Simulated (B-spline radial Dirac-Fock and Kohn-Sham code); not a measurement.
What relativity does to the binding energies of Lr⁵⁶⁺

System: lawrencium as Lr⁵⁶⁺, [Kr] 4d10 4f1.

Both columns are ΔSCF binding energies of the configuration average from a radial B-spline solver: non-relativistic Hartree-Fock with a point nucleus, and Dirac-Fock with a finite nucleus and the Coulomb interaction alone, averaged over the two j levels with weights 2j+1.

```
shell  Hartree-Fock (eV)  Dirac-Fock (eV)  shift (eV)  shift (%)
   1s           130604.2         157031.4   +26427.22     +20.23
   2s            25726.2          33219.7    +7493.44     +29.13
   2p            25041.5          27682.9    +2641.46     +10.55
   3s             8845.8          10876.7    +2030.97     +22.96
   3p             8512.7           9324.0     +811.32      +9.53
   3d             7903.8           7910.9       +7.16      +0.09
   4s             4123.3           4813.0     +689.75     +16.73
   4p             3962.4           4252.2     +289.82      +7.31
   4d             3669.1           3697.5      +28.42      +0.77
   4f             3326.4           3291.1      -35.28      -1.06
```

Relativity binds 1s, 2s, 2p, 3s, 3p, 3d, 4s, 4p, 4d more strongly, among those listed most of all 2s in relative terms, and 4f more weakly, because the contracted s and p shells screen the nucleus better.

Values without a named source are computed, but for edge energies of neutral atoms, which are taken from tables.
